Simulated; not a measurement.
Basis-set extrapolation for C$_{2}$H$_{3}$ClF$_{2}$Si, SMILES `C=C[Si](F)(F)Cl` (PBE0-D4/def2-TZVP geometry, frozen core, the Gaussian-basis code of the program). Multiplicity 1, RHF reference.

```tsv
	def2-TZVPP	def2-QZVPP
HF	-1025.129789	-1025.165090
MP2 correlation	-1.114222	-1.213125
CCSD(T) correlation	-1.193301	not run
```

Energies in hartree. Use E(X) = E(∞) + A·exp(−7.88·√X) for Hartree–Fock and E(X) = E(∞) + B·X^(−2.97) for correlation, with X = 3 and 4, and add CCSD(T) minus MP2 of the smaller set to the MP2 limit.

Problem. What is the CCSD(T) energy at the basis-set limit?

Solution. HF limit: -1025.165090 + (-0.035301) × 0.13774 = -1025.16995. MP2 limit: -1.213125 + (-0.098903) × 0.74074 = -1.28639. Higher-order term: -1.193301 − (-1.114222) = -0.07908. Total: -1026.53542 hartree, 133.2 kcal/mol below CCSD(T)/def2-TZVPP.

Wall times of runs on this molecule (9 atoms): PBE0-D4/def2-TZVPP single point, 3.3 s; MP2/def2-QZVPP single point, 20 s; PBE0-D4/def2-TZVP relaxation, 34 s; CCSD(T)/def2-TZVPP single point, 3 min. They ran on 4 threads (processor not recorded). The program was a development build.
